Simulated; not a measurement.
Species: No85+. Configuration: [He] 2s2 2p5 3s2 3p6 (not the ground configuration).

Calculated with a radial shooting solver on a logarithmic mesh with Libxc functionals: Dirac Kohn-Sham, PBEsol, spin-unpolarised, spherical densities, point nucleus; open shells fill j = l - 1/2 first.

Energy parts (hartree):
total: -26366.3343
kinetic: 37544.1370
electron-nucleus: -65713.2958
Hartree: 2064.3892
exchange-correlation: -261.5647

Orbitals (lengths in bohr, moments of r in powers of bohr):
1s1/2: occ. 2; eigenvalue (hartree) -5827.699; <r^4> 1.093e-07; small-component weight 1.64e-01
2s1/2: occ. 2; eigenvalue (hartree) -1374.650; <r^4> 0.00001337; small-component weight 4.02e-02
2p1/2: occ. 2; eigenvalue (hartree) -1343.530; <r^4> 7.344e-06; small-component weight 4.01e-02
2p3/2: occ. 3; eigenvalue (hartree) -1099.280; <r^4> 0.00001660; small-component weight 3.26e-02
3s1/2: occ. 2; eigenvalue (hartree) -540.8984; <r^4> 0.0003883; small-component weight 1.56e-02
3p1/2: occ. 2; eigenvalue (hartree) -529.3102; <r^4> 0.0003123; small-component weight 1.55e-02
3p3/2: occ. 4; eigenvalue (hartree) -462.9810; <r^4> 0.0005344; small-component weight 1.34e-02

The highest occupied level is 3p3/2 at -12598.4 eV. The density falls to 0.001 e/bohr^3 at r = 0.41 bohr.

Run time: the run behind this took 0.08 s of wall time on one thread of Arm Neoverse N1. The host was shared with other jobs, which can slow a run.
